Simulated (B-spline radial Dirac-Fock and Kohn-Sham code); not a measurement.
## What relativity does to the binding energies of Mt⁹⁸⁺

System: the Mt⁹⁸⁺ ion, configuration [Ne] 3s1 (predicted ground configuration).

Both columns are ΔSCF binding energies of the configuration average from a radial atomic solver: non-relativistic Hartree-Fock with a point nucleus, and Dirac-Fock with a finite nucleus and the Coulomb interaction alone, averaged over the two j levels with weights 2j+1.

| shell | Hartree-Fock (eV) | Dirac-Fock (eV) | shift (eV) | shift (%) |
| --- | --- | --- | --- | --- |
| 2p | 35437.7 | 39652.0 | +4214.28 | +11.89 |
| 3s | 15468.8 | 18952.5 | +3483.70 | +22.52 |

Relativity binds 2p, 3s more strongly, among those listed most of all 3s in relative terms.

Values without a named source are computed, but for edge energies of neutral atoms, which are taken from tables.
